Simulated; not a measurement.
SiC nanocrystals, H-capped: binding per atom (eV) at several levels, gas phase, relaxed structures. Binding counts from free atoms in the multiplicity of their measured ground term, without zero-point energy. A dash marks a value that wasn't run or was left out as unsound. The structures are stationary points that may keep the symmetry of their start. Correlated methods freeze inner cores and use unrestricted references for open shells.

```tsv
species	state	geometry	PBE-D4/def2-TZVP	r2SCAN-D4/def2-TZVP	PBE0-D4/def2-SVP	PBE0-D4/def2-TZVP	MP2/def2-SVP
C4H14Si4, cut from wurtzite	singlet	PBE-D4/def2-SVP	3.85	3.84	3.84	3.83	–
C6H16Si4, cut from zinc blende	singlet	PBE-D4/def2-SVP	4.11	4.08	4.10	4.09	–
C4H16Si6, cut from zinc blende	singlet	PBE-D4/def2-SVP	3.78	3.78	3.78	3.77	3.57
C6H22Si6, cut from zinc blende, rod	singlet	PBE-D4/def2-SVP	3.82	3.81	3.81	3.80	–
C8H24Si9, cut from zinc blende	singlet	PBE-D4/def2-SVP	4.03	4.01	4.02	4.01	3.81
C9H24Si9, cut from wurtzite	singlet	PBE-D4/def2-SVP	4.14	4.11	4.13	4.12	3.91
C10H28Si11, cut from wurtzite	singlet	PBE-D4/def2-SVP	4.10	4.07	4.09	4.08	3.88
C9H28Si13, cut from zinc blende	singlet	PBE-D4/def2-SVP	4.03	4.01	4.02	4.01	3.81
C16H36Si16, cut from zinc blende	singlet	PBE-D4/def2-SVP	4.33	–	4.32	4.31	4.10
```

Task: Estimate the column for PBE-D4/def2-SVP.

Result: C4H14Si4, cut from wurtzite 3.86; C6H16Si4, cut from zinc blende 4.13; C4H16Si6, cut from zinc blende 3.79; C6H22Si6, cut from zinc blende, rod 3.83; C8H24Si9, cut from zinc blende 4.04; C9H24Si9, cut from wurtzite 4.15; C10H28Si11, cut from wurtzite 4.11; C9H28Si13, cut from zinc blende 4.03; C16H36Si16, cut from zinc blende 4.34.

Timing: 105 timed runs behind this (inputs of 22 to 68 atoms) took 3.3 s to 2.3 min of wall time each (median 15 s), on 2 to 4 threads of various AMD EPYC and Arm Neoverse processors, plus one NVIDIA H100 GPU for 82 of the runs. The hosts and some GPUs were shared, so the times are rough. The program was a development build.
